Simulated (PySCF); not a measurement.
One formula, C2H7ClSi2, several structures.

PySCF, CAM-B3LYP/def2-SVPD, density fitting, gas phase; each molecule at its own PBE0-D3(BJ)/def2-SVP geometry, one conformer. Singlet excitations by full TDDFT with frozen cores, triplets by Tamm–Dancoff TDDFT and ionisation energies by ΔSCF, from the lowest of the holes tried. 

Torsions of the conformers computed, which needn't be the lowest (atom-mapped SMILES):
- `[CH2:1]=[CH:2][SiH2:3][SiH2:4][Cl:5]`: C1–C2–Si3–Si4 111°, C2–Si3–Si4–Cl5 178°
- `[SiH3:1]/[CH:2]=[CH:3]/[SiH2:4][Cl:5]`: C2–C3–Si4–Cl5 -2°
- `[SiH3:1]/[CH:2]=[CH:3]\[SiH2:4][Cl:5]`: C2–C3–Si4–Cl5 -52°

Reference: `[SiH3]/C=C(/[SiH3])Cl`, with HOMO energy -9.06 eV, LUMO energy -0.20 eV, lowest singlet excitation 6.02 eV, lowest triplet excitation 3.76 eV, mean polarisability 95.5 au, dipole moment 1.41 D and vertical ionisation energy 9.76 eV.

Changes against it:

```
             molecule  Δ electronic energy (kcal/mol)  Δ HOMO energy (eV)  Δ LUMO energy (eV)  Δ lowest singlet excitation (eV)  Δ lowest triplet excitation (eV)  Δ mean polarisability (au)  Δ dipole moment (D)  Δ vertical ionisation energy (eV)
    C=C[SiH2][SiH2]Cl                           -32.9               +0.10               +0.24                             -0.08                             +0.36                        +1.4                +1.06                              -0.09
[SiH3]/C=C(\[SiH3])Cl                            +1.7               +0.07               -0.11                             -0.19                             -0.09                        +0.2                -0.34                              -0.06
  [SiH3]/C=C/[SiH2]Cl                           -34.2               -0.46               +0.15                             -0.05                             +0.28                        -1.3                +0.05                              +0.45
  [SiH3]/C=C\[SiH2]Cl                           -30.9               -0.46               -0.22                             -0.37                             +0.07                        -4.1                +0.54                              +0.46
```

Rows whose labels were lost:

```tsv
row	Δ electronic energy (kcal/mol)	Δ HOMO energy (eV)	Δ LUMO energy (eV)	Δ lowest singlet excitation (eV)	Δ lowest triplet excitation (eV)	Δ mean polarisability (au)	Δ dipole moment (D)	Δ vertical ionisation energy (eV)
P	-57.6	-0.19	+1.08	+0.63	+2.59	-8.5	+0.34	+0.23
Q	-15.2	+0.25	+0.78	+0.05	+1.76	-6.5	+1.10	-0.18
```

Problem. Which row belongs to which of `ClC1[SiH2]C[SiH2]1` and `Cl[SiH]1C[SiH2]C1`?

Solution. P = `Cl[SiH]1C[SiH2]C1` and Q = `ClC1[SiH2]C[SiH2]1`. P and Q are told apart most clearly by the electronic energy (-57.6 against -15.2 kcal/mol).

Problem. Which row has the smallest HOMO–LUMO gap and which the largest, and does the HOMO or the LUMO shift more there?

Solution. Smallest, counted from the reference: `[SiH3]/C=C(\[SiH3])Cl`, -0.18 eV (HOMO +0.07, LUMO -0.11), the larger shift being that of the LUMO. Largest: P, +1.27 eV (HOMO -0.19, LUMO +1.08), the larger shift being that of the LUMO.

Cost: 7 timed runs behind this (TDDFT CAM-B3LYP/def2-SVPD; inputs of 12 atoms) needed 75 s to 4.4 min of wall time each (median 1.7 min), on one thread of various Arm Neoverse processors. The hosts were shared with other jobs, which can slow a run.
